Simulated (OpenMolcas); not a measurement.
Rn III: effect of the IPEA shift

* Program: OpenMolcas
* Basis: ANO-RCC-VTZP [8s7p5d3f2g]
* Scalar Hamiltonian: DKH2, point nucleus
* Active space: 6 electrons in 9 orbitals (RAS2 6s 6p; RAS3 6d, at most 2 electrons)
* State averaging: 2S+1 = 3 even, 3 roots; 2S+1 = 1 even, 6 roots; 2S+1 = 3 odd, 3 roots; 2S+1 = 1 odd, 3 roots
* Spin-orbit coupling: RASSI with atomic mean-field integrals over the reference wave functions, term energies averaged over their components

Methods on the same reference wave functions:
A. RASSCF
B. SS-RASPT2, IPEA 0 Eh, imaginary shift 0.1 Eh (closed shells correlated: 5d)
C. SS-RASPT2, IPEA 0.25 Eh, imaginary shift 0.1 Eh (closed shells correlated: 5d)

Energies in cm⁻¹ above 6s² 6p⁴ ³P₂.

```csv
Level,A,B,C
6s² 6p⁴ ³P₂,0.0,0.0,0.0
6s² 6p⁴ ³P₀ [55 %],11594,11410,11480
6s² 6p⁴ ³P₁,26372,26770,26770
6s² 6p⁴ ¹D₂,34536,33410,33430
6s² 6p⁴ ¹S₀ [55 %],66920,66600,66690
```

Between B and C the level of the table that moves most is 6s² 6p⁴ ¹S₀ [55 %], by 93 cm-1 (lowest in B, highest in C). Moves below CASPT2's spread within the term are not significant.

From A to B the spin-free energies of the other terms of 6s² 6p⁴ shown, above ³P, scale by factors of 0.82 to 0.95.

The lowest spin-free term lies below A's lowest term by 0.502 hartree in B, 0.499 hartree in C.

Term energies are means over components that CASPT2 splits; among the terms shown or strongly mixed into the levels shown the widest spread is 62 cm-1 (6s² 6p⁴ ¹D, C). The run also gave levels led by 6s² 6p³ 6d, which use shells meant for correlation; these and all levels above them are left out. Spin-orbit splittings of 6p shells tend to come out small when the coupling is added on scalar orbitals. Only configurations of the active space appear. Levels that lie high or do not pair safely by name in every column are left out.

A share in square brackets marks a mixed level and gives the weight of the term that names it, the lowest over the columns.

Run times: 3 timed runs behind this needed 19 to 53 s of wall time each, on one thread (processor not recorded).
